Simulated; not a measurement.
Geometry optimisation, DFT PBEsol, scalar-relativistic, plane waves, PAW.

input.yaml

```yaml
crystal:
  lattice:
    - [11.518769, 0.0, 0.0]
    - [3.83959, 6.650365, 0.0]
    - [0.0, 0.0, 17.418765]
  atoms:
    - { symbol: H, position: [0.11111112, 0.16666666, 0.05740935] }
    - { symbol: H, position: [0.44444446, 0.16666666, 0.05740935] }
    - { symbol: H, position: [0.77777781, 0.16666666, 0.05740935] }
    - { symbol: H, position: [0.11111112, 0.66666663, 0.05740935] }
    - { symbol: H, position: [0.44444446, 0.66666663, 0.05740935] }
    - { symbol: H, position: [0.77777781, 0.66666663, 0.05740935] }
    - { symbol: Si, position: [0.11111112, 0.16666666, 0.14352338] }
    - { symbol: Si, position: [0.44444446, 0.16666666, 0.14352338] }
    - { symbol: Si, position: [0.77777781, 0.16666666, 0.14352338] }
    - { symbol: Si, position: [0.11111112, 0.66666663, 0.14352338] }
    - { symbol: Si, position: [0.44444446, 0.66666663, 0.14352338] }
    - { symbol: Si, position: [0.77777781, 0.66666663, 0.14352338] }
    - { symbol: Si, position: [-0.11111111, 0.33333332, 0.18851813] }
    - { symbol: Si, position: [0.22222223, 0.33333332, 0.18851813] }
    - { symbol: Si, position: [0.55555558, 0.33333332, 0.18851813] }
    - { symbol: Si, position: [-0.11111111, 0.83333329, 0.18851813] }
    - { symbol: Si, position: [0.22222223, 0.83333329, 0.18851813] }
    - { symbol: Si, position: [0.55555558, 0.83333329, 0.18851813] }
    - { symbol: Si, position: [-0.11111111, 0.33333332, 0.32350238] }
    - { symbol: Si, position: [0.22222223, 0.33333332, 0.32350238] }
    - { symbol: Si, position: [0.55555558, 0.33333332, 0.32350238] }
    - { symbol: Si, position: [-0.11111111, 0.83333329, 0.32350238] }
    - { symbol: Si, position: [0.22222223, 0.83333329, 0.32350238] }
    - { symbol: Si, position: [0.55555558, 0.83333329, 0.32350238] }
    - { symbol: Si, position: [0.0, 0.0, 0.36849713] }
    - { symbol: Si, position: [0.33333335, 0.0, 0.36849713] }
    - { symbol: Si, position: [0.66666669, 0.0, 0.36849713] }
    - { symbol: Si, position: [0.0, 0.49999997, 0.36849713] }
    - { symbol: Si, position: [0.33333335, 0.49999997, 0.36849713] }
    - { symbol: Si, position: [0.66666669, 0.49999997, 0.36849713] }
    - { symbol: Si, position: [0.92592596, 0.55555553, 0.49192724] }
    - { symbol: F, position: [0.85185189, 0.94444439, 0.41270233] }
    - { symbol: F, position: [0.79987499, 0.62509228, 0.55817763] }
basis:
  ecutwfc: 420.0
kpoints:
  mp_grid: { grid: [1, 2, 1] }
hamiltonian:
  xc: pbesol
  pseudopotentials: { kind: paw, paw: { folder: soft_1 } }
scf:
  occupations: { method: fermi_dirac, width: 0.05 }
  lower_state_search: "off"
relax:
  f_tol: 0.03
  max_steps: 60
  adjacent_minimum: "off"
  constraints: [{ sites: [0, 1, 2, 3, 4, 5, 6, 7, 8, 9, 10, 11] }]
```

Run as:

```bash
$ dft run input.yaml --threads 2 --pin off --max-ram 5120MiB --backend cpu --events-out ev --progress --plain --runs-dir out
```

Where does it end, and by what steps?

It converged. Limits of this set-up: coarse k mesh, thin slab, slab without dipole correction, PAW files made for another functional. After 35 steps the energy has fallen by 6.692 eV; F33 moved furthest, 3.79 Å. Parted: Si13–Si19 (2.35 → 2.82 Å), Si15–Si21 (2.35 → 3.13 Å), Si22–F32 (1.72 → 3.92 Å). Joined: Si13–Si25 (3.84 → 2.54 Å), Si15–Si27 (3.84 → 2.49 Å), Si29–Si31 (4.98 → 2.40 Å), Si31–F32 (3.00 → 1.61 Å).

```tsv
step	energy less start (eV)	largest force component (eV/Å)	accepted
0	0.0000	3.741	yes
2	-1.8347	1.812	yes
4	-2.7934	1.234	yes
6	-3.2586	0.371	yes
8	-3.7194	1.189	yes
10	-4.1951	1.055	yes
12	-4.5389	0.489	yes
14	-4.6759	0.574	yes
16	-4.8375	0.516	yes
18	-5.0632	0.750	yes
20	-5.3455	0.795	yes
22	-5.6869	0.771	yes
24	-6.0645	0.481	yes
26	-6.3580	0.374	yes
28	-6.5806	0.258	yes
30	-6.6726	0.488	yes
32	-6.6901	0.063	yes
34	-6.6853	0.098	no
35	-6.6917	0.018	yes
```

```xyz
33
Lattice="11.5188 0.0000 0.0000 3.8396 6.6504 0.0000 0.0000 0.0000 17.4188" Properties=species:S:1:pos:R:3
H 1.920 1.108 1.000
H 5.759 1.108 1.000
H 9.599 1.108 1.000
H 3.840 4.434 1.000
H 7.679 4.434 1.000
H 11.519 4.434 1.000
Si 1.920 1.108 2.500
Si 5.759 1.108 2.500
Si 9.599 1.108 2.500
Si 3.840 4.434 2.500
Si 7.679 4.434 2.500
Si 11.519 4.434 2.500
Si 0.008 2.142 3.391
Si 3.839 2.236 3.209
Si 7.669 2.133 3.367
Si 1.919 5.557 3.183
Si 5.772 5.557 3.239
Si 9.582 5.555 3.279
Si -0.022 2.936 6.101
Si 3.790 2.476 5.496
Si 7.660 3.016 6.366
Si 1.904 6.123 5.425
Si 5.828 6.013 5.529
Si 9.472 6.168 5.544
Si 0.062 0.730 5.503
Si 3.769 0.403 6.701
Si 7.622 0.859 5.509
Si 2.100 3.919 6.376
Si 5.456 3.875 6.471
Si 9.643 4.157 6.801
Si 15.257 4.108 8.133
F 15.239 5.543 8.852
F 15.215 3.041 9.321
```

Whether the end is a true minimum wasn't checked by a vibrational analysis.

Time of the run: 5.8 min on 2 threads of Arm Neoverse V2 (shared host), peak memory 1.6 GiB.
